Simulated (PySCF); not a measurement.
**Dipole response of Rn⁺ (radon, charge +1)**

[Xe] 4f14 5d10 6s2 6p5, 2P determinant. Calculation: PySCF 2.14, in def2-QZVPPD with the def2 core potential (60 electrons) (8s7p5d4f1g, 91 functions); a scalar-relativistic core potential. Coupled (time-dependent) response in atomic units; α is the mean over directions.

```json
{"method": "UHF", "mean α (bohr³)": "21.60", "α xx, yy, zz": "20.40, 22.21, 22.21", "C₆ (like pair)": "219.7", "S(−4)": "70.05"}
{"method": "PBE", "mean α (bohr³)": "22.58", "α xx, yy, zz": "21.10, 23.33, 23.33", "C₆ (like pair)": "230.9", "S(−4)": "80.81"}
{"method": "PBE0", "mean α (bohr³)": "22.08", "α xx, yy, zz": "20.71, 22.77, 22.77", "C₆ (like pair)": "225.1", "S(−4)": "75.29"}
```

S(−4) is the Cauchy moment in α(ω) = α(0) + S(−4) ω² + …

Spin-orbit coupling is absent.

α(iu) at PBE:

```tsv
u (hartree)	α(iu) (bohr³)
0	22.58
0.0500	22.39
0.100	21.81
0.200	19.84
0.300	17.37
0.500	12.76
0.750	8.797
1.00	6.396
1.50	3.902
2.00	2.699
3.00	1.564
5.00	0.7289
```

A single London oscillator, α(iu) = α/(1 + u²/ω²), gives C₆ = (3/4) ω α². Matching the computed C₆ needs ω = 4 × 230.9 / (3 × 22.58²) = 0.604 hartree.

For an ion, C₆ is the dispersion term alone; charge-induced terms of lower order in 1/R come first.

The components differ because the open shell of this determinant is not spherical; for a pure term their mean is the scalar polarisability.

Energies and moments cover only the electrons outside the core potential. Spin-orbit coupling, absent here, splits the open shell strongly.
